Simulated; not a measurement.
Values are calculated unless marked as measured or tabulated.
The erbium ion Er4+, 64 electrons, occupied as [Xe] 4f10.

Code: a radial shooting solver on a logarithmic mesh with Libxc functionals. Model: non-relativistic Kohn-Sham, LDA (Slater exchange, Perdew-Wang correlation), spin-polarised, spherical densities, point nucleus; open shells are filled with parallel spins first (spin-orbit coupling, left out, can overturn this in heavy ions); relativity is left out, which matters for an element this heavy.

Energy parts (hartree):
| part | energy |
|---|---|
| total | -12491.1680 |
| kinetic | 12486.2867 |
| electron-nucleus | -29591.9586 |
| Hartree | 4871.2697 |
| exchange-correlation | -256.7659 |

Orbitals (lengths in bohr, moments of r in powers of bohr; <r^-3> diverges for s and p1/2; r(max) is where P^2 peaks):
| orbital | occ. | eigenvalue (hartree) | <r^-3> | <r^4> | <r^2> | r(max) |
|---|---|---|---|---|---|---|
| 1s down | 1 | -1963.850 | - | 1.116e-06 | 0.0006651 | 0.01480 |
| 1s up | 1 | -1963.850 | - | 1.116e-06 | 0.0006651 | 0.01480 |
| 2s up | 1 | -318.4142 | - | 0.0001856 | 0.01050 | 0.08087 |
| 2s down | 1 | -318.4091 | - | 0.0001855 | 0.01050 | 0.08087 |
| 2p up | 3 | -304.1110 | 10840 | 0.0001175 | 0.007789 | 0.06284 |
| 2p down | 3 | -304.1079 | 10840 | 0.0001175 | 0.007789 | 0.06284 |
| 3s up | 1 | -72.51259 | - | 0.006731 | 0.06714 | 0.2240 |
| 3s down | 1 | -72.42487 | - | 0.006717 | 0.06707 | 0.2239 |
| 3p up | 3 | -66.01471 | 2254 | 0.006088 | 0.06249 | 0.2116 |
| 3p down | 3 | -65.93445 | 2257 | 0.006073 | 0.06242 | 0.2115 |
| 3d up | 5 | -53.86120 | 390.9 | 0.004280 | 0.04932 | 0.1678 |
| 3d down | 5 | -53.80207 | 391.5 | 0.004265 | 0.04923 | 0.1678 |
| 4s up | 1 | -15.58807 | - | 0.1620 | 0.3341 | 0.5074 |
| 4s down | 1 | -15.44706 | - | 0.1625 | 0.3346 | 0.5075 |
| 4p up | 3 | -12.97714 | 507.0 | 0.1824 | 0.3498 | 0.5104 |
| 4p down | 3 | -12.83752 | 505.6 | 0.1833 | 0.3504 | 0.5105 |
| 4d up | 5 | -8.26863 | 75.02 | 0.2460 | 0.3903 | 0.5119 |
| 4d down | 5 | -8.13182 | 74.69 | 0.2487 | 0.3919 | 0.5120 |
| 5s up | 1 | -3.34311 | - | 4.962 | 1.850 | 1.167 |
| 5s down | 1 | -3.29294 | - | 5.121 | 1.879 | 1.174 |
| 5p up | 3 | -2.59038 | 76.60 | 7.471 | 2.243 | 1.258 |
| 5p down | 3 | -2.54988 | 74.38 | 7.757 | 2.285 | 1.268 |
| 4f up | 7 | -2.34187 | 12.75 | 0.8604 | 0.6100 | 0.4902 |
| 4f down | 3 | -2.21557 | 12.53 | 0.9497 | 0.6336 | 0.4918 |

The highest occupied level is 4f down at -60.289 eV. The density falls to 0.001 e/bohr^3 at r = 3.02 bohr. Virial ratio -V/T = 2.00039. The electron density at the nucleus is 2.24e+05 e/bohr^3. Spin moment in Bohr magnetons: 4. The spin density at the nucleus is -0.128 e/bohr^3 (1s 0.001, 2s -0.459, 3s -3.176, 4s 1.214, 5s 2.292). Summed over all electrons, <r^2> = 31.24 bohr^2, which gives a Langevin (diamagnetic) susceptibility term of -24.7 x 10^-6 cm^3/mol.

The calculation behind this took 0.14 s of wall time on one thread (processor not recorded).
